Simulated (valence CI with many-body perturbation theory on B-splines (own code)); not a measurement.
Values are calculated unless marked as measured or tabulated.
# Ladder of approximations for Ts⁸³⁺

Method: relativistic CI+MBPT: six valence electrons over a frozen Dirac-Fock core [Ar] 3d10, a basis of 9 s, 9 p, 8 d, 6 f, 3 g, 1 h functions for each j, with the one-electron correlation potential Σ1 (screened to all orders), the two-electron term Σ2, the three-electron term Σ3, Breit, model QED; selected single and double excitations, second order for the rest, scaled by the run's own slope (own B-spline code, finite nucleus).

No measured spectrum was set against this ion. As an estimate, large intervals hold to a few tenths of a per cent, small ones and those within an open d or f shell to about a per cent. Among the levels kept, up to 760 cm⁻¹ of a level comes from second order outside the variational space, and about a tenth of that is noise between levels of different J, which matters for small intervals. The start configuration was taken from a lighter ion of the sequence.

Each rung adds one term. CI alone is the Dirac-Coulomb CI over the frozen core; QED comes last and gives the full result, which names the levels. Energies are above (4s^2 4p1/2^2 4p3/2^2) J=2 on the same rung, in eV.

Levels are named by their leading jj configuration (3d3/2^4 stands for four electrons in 3d with j = 3/2), which in mixed levels can hold well under half, so a name can repeat and another be missing.

| Level | CI alone | + Σ1 | + Σ2 | + Σ3 | + Breit | Full |
| --- | --- | --- | --- | --- | --- | --- |
| (4s^2 4p1/2^2 4p3/2^2) J=0 | 16.8 | 16.8 | 16.7 | 16.6 | 17.0 | 17.0 |
| (4s^2 4p1/2^2 4p3/2 4d3/2) J=2 | 322.9 | 322.4 | 322.0 | 322.0 | 322.1 | 319.6 |
| (4s^2 4p1/2^2 4p3/2 4d3/2) J=0 | 328.5 | 328.0 | 327.6 | 327.6 | 328.1 | 325.6 |
| (4s^2 4p1/2^2 4p3/2 4d3/2) J=1 | 331.0 | 330.4 | 329.9 | 329.9 | 330.0 | 327.5 |
| (4s^2 4p1/2^2 4p3/2 4d3/2) J=3 | 331.4 | 330.9 | 330.4 | 330.4 | 330.2 | 327.7 |
| (4s^2 4p1/2^2 4p3/2 4d5/2) J=4 | 536.7 | 536.5 | 536.1 | 536.1 | 532.9 | 530.8 |
| (4s^2 4p1/2^2 4p3/2 4d5/2) J=2 | 546.9 | 546.8 | 545.9 | 545.9 | 543.0 | 540.9 |
| (4s^2 4p1/2^2 4p3/2 4d5/2) J=3 | 566.0 | 565.9 | 564.4 | 564.3 | 561.3 | 559.1 |
| (4s^2 4p1/2^2 4p3/2 4d5/2) J=1 | 573.2 | 573.0 | 571.8 | 571.7 | 569.0 | 566.9 |
| (4s^2 4p1/2^2 4d3/2^2) J=2 | 652.4 | 651.3 | 650.5 | 650.5 | 650.7 | 645.6 |
| (4s^2 4p1/2^2 4d3/2^2) J=0 | 670.5 | 669.5 | 668.4 | 668.4 | 669.1 | 664.1 |
| (4s^2 4p1/2^2 4d3/2 4d5/2) J=3 | 871.8 | 871.2 | 870.1 | 870.1 | 867.0 | 862.6 |
| (4s^2 4p1/2^2 4d3/2 4d5/2) J=4 | 874.0 | 873.4 | 872.5 | 872.5 | 868.9 | 864.8 |
| (4s^2 4p1/2^2 4d3/2 4d5/2) J=2 | 880.3 | 879.7 | 878.3 | 878.3 | 875.3 | 870.9 |
| (4s^2 4p1/2^2 4d3/2 4d5/2) J=1 | 886.5 | 885.8 | 884.2 | 884.2 | 881.8 | 877.1 |
| (4s^2 4p1/2^2 4p3/2 4f5/2) J=3 | 898.7 | 898.3 | 897.0 | 896.5 | 892.5 | 889.5 |
| (4s^2 4p1/2^2 4p3/2 4f5/2) J=2 | 904.1 | 903.7 | 902.4 | 901.9 | 897.9 | 895.0 |
| (4s^2 4p1/2^2 4p3/2 4f5/2) J=1 | 906.5 | 906.1 | 905.0 | 904.5 | 900.7 | 897.9 |
| (4s^2 4p1/2^2 4p3/2 4f5/2) J=4 | 918.1 | 917.7 | 916.0 | 915.4 | 911.0 | 907.8 |
| (4s^2 4p1/2^2 4p3/2 4f7/2) J=5 | 971.9 | 971.8 | 970.9 | 970.4 | 963.9 | 961.4 |
| (4s^2 4p1/2^2 4p3/2 4f7/2) J=3 | 972.2 | 972.2 | 971.2 | 970.7 | 964.5 | 962.0 |
| (4s^2 4p1/2^2 4p3/2 4f7/2) J=4 | 974.4 | 974.3 | 973.4 | 972.8 | 966.6 | 964.1 |
| (4s^2 4p1/2^2 4p3/2 4f7/2) J=2 | 987.1 | 987.0 | 985.9 | 985.3 | 979.5 | 977.0 |
| (4s^2 4p1/2^2 4d5/2^2) J=4 | 1108.2 | 1107.9 | 1105.7 | 1105.6 | 1099.5 | 1095.2 |
| (4s^2 4p1/2^2 4d5/2^2) J=2 | 1112.9 | 1112.5 | 1110.4 | 1110.3 | 1104.6 | 1100.4 |
| (4s^2 4p1/2^2 4d5/2^2) J=0 | 1129.0 | 1128.6 | 1126.4 | 1126.3 | 1121.1 | 1116.9 |
| (4s^2 4p1/2^2 4d3/2 4f5/2) J=4 | 1212.6 | 1211.8 | 1210.8 | 1210.4 | 1206.0 | 1200.8 |
| (4s^2 4p1/2^2 4d3/2 4f5/2) J=2 | 1219.9 | 1219.1 | 1217.7 | 1217.3 | 1213.3 | 1208.1 |
| (4s^2 4p1/2^2 4d3/2 4f5/2) J=3 | 1234.5 | 1233.7 | 1231.9 | 1231.3 | 1227.2 | 1221.9 |
| (4s^2 4p1/2 4p3/2^3) J=1 | 1241.4 | 1242.5 | 1243.6 | 1243.6 | 1230.4 | 1230.3 |
| (4s^2 4p1/2^2 4d3/2 4f5/2) J=1 | 1245.3 | 1244.4 | 1242.7 | 1242.0 | 1238.6 | 1233.3 |

(1) How does the ionisation energy move along the ladder, and which term matters most?

Answers

(1) CI alone 7317.3, + Σ1 7319.1, + Σ2 7320.4, + Σ3 7319.5, + Breit 7311.7, + QED 7309.5 eV. The largest step is Breit, -7.8 eV.

The calculation behind this took 15 min (wall time) on one thread of Intel Xeon at 2.3 GHz. The host was shared with other jobs, which can slow a run.
